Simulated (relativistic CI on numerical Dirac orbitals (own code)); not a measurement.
**Line list: Electric-dipole lines, Fr⁸⁶⁺**

These numbers are calculated, not measured: Dirac equation for one electron, model QED (radiative potential, 1s self-energy scaled to tabulated hydrogen-like ionisation energies) (own radial code, finite nucleus).

Configurations in the expansion: 1s, 2s, 2p, 3s, 3p, 3d, 4s, 4p, 4d, 4f, 5s, 5p, 5d, 5f, 5g, 6s, 6p, 6d. Levels of other configurations are missing.

```csv
λ vac (nm),Lower,Upper,A (s⁻¹),gf,Branching (%)
0.01386,1s 2S_1/2 [1],2p 2P°_3/2 [4],3.20e+16,3.68e-01,99.3
0.01443,1s 2S_1/2 [1],2p 2P°_1/2 [2],3.75e+16,2.34e-01,100.0
0.06234,2p 2P°_3/2 [4],4d 2D_5/2 [15],1.18e+15,4.13e-01,69.9
0.06863,2p 2P°_1/2 [2],3d 2D_3/2 [7],3.64e+15,1.03e+00,80.9
0.06882,2s 2S_1/2 [3],3p 2P°_3/2 [8],1.02e+15,2.91e-01,10.1
0.07305,2s 2S_1/2 [3],3p 2P°_1/2 [5],1.78e+15,2.85e-01,17.2
0.08351,2p 2P°_3/2 [4],3d 2D_5/2 [9],3.64e+15,2.28e+00,94.4
0.16171,3d 2D_3/2 [7],5f 2F°_5/2 [21],2.64e+14,6.21e-01,58.7
0.16175,3p 2P°_3/2 [8],5d 2D_5/2 [22],1.98e+14,4.66e-01,22.3
0.16710,3d 2D_5/2 [9],5f 2F°_7/2 [24],2.61e+14,8.73e-01,61.2
0.19875,3p 2P°_1/2 [5],4d 2D_3/2 [12],3.07e+14,7.26e-01,15.4
0.23324,3d 2D_3/2 [7],4f 2F°_5/2 [14],7.74e+14,3.79e+00,90.5
0.23334,3p 2P°_3/2 [8],4d 2D_5/2 [15],3.98e+14,1.95e+00,23.5
0.24332,3d 2D_5/2 [9],4f 2F°_7/2 [16],7.86e+14,5.58e+00,96.6
0.36028,2s 2S_1/2 [3],2p 2P°_3/2 [4],4.32e+13,3.36e-01,0.1
0.43616,4p 2P°_1/2 [10],5d 2D_3/2 [19],5.40e+13,6.16e-01,5.1
0.50221,4d 2D_3/2 [12],5f 2F°_5/2 [21],1.40e+14,3.18e+00,31.2
0.50238,4p 2P°_3/2 [13],5d 2D_5/2 [22],8.19e+13,1.86e+00,9.2
0.52086,4f 2F°_5/2 [14],5g 2G_7/2 [23],2.40e+14,7.81e+00,94.5
0.52092,4d 2D_5/2 [15],5f 2F°_7/2 [24],1.48e+14,4.82e+00,34.8
0.52954,4f 2F°_7/2 [16],5g 2G_9/2 [25],2.43e+14,1.02e+01,97.9
0.92547,5p 2P°_3/2 [20],6d 2D_5/2 [30],2.42e+13,1.86e+00,4.6
1.1925,3p 2P°_1/2 [5],3d 2D_3/2 [7],4.90e+12,4.18e-01,0.1
1.2079,3s 2S_1/2 [6],3p 2P°_3/2 [8],7.08e+12,6.20e-01,0.1
2.8575,4p 2P°_1/2 [10],4d 2D_3/2 [12],1.53e+12,7.49e-01,0.1
2.8942,4s 2S_1/2 [11],4p 2P°_3/2 [13],1.75e+12,8.80e-01,0.0
5.6427,5p 2P°_1/2 [17],5d 2D_3/2 [19],5.46e+11,1.04e+00,0.1
5.7149,5s 2S_1/2 [18],5p 2P°_3/2 [20],5.77e+11,1.13e+00,0.0
9.8402,6p 2P°_1/2 [26],6d 2D_3/2 [28],2.27e+11,1.32e+00,0.0
9.9655,6s 2S_1/2 [27],6p 2P°_3/2 [29],2.31e+11,1.38e+00,0.0
```

Terms are leading LS components. Brackets give the number of a level in order of energy, since labels repeat. The list gives strong lines, with weight on those to low levels, without lines whose two gauges differ by over a factor of 2.5. Levels whose partners in the same complex of configurations lie outside the list can be far off, and so can their lines. Rates are taken at the computed energies, electric ones in the length gauge.

(1) From the table, what is the radiative lifetime of 2p 2P°_3/2?

## Answers

(1) The listed rates from this level add up to about 3.20e+16 s⁻¹, 99 % of its decay; with all channels τ = 3.11e-17 s.

A run of the calculation behind this took 1.3 s of wall time on one thread (processor not recorded).
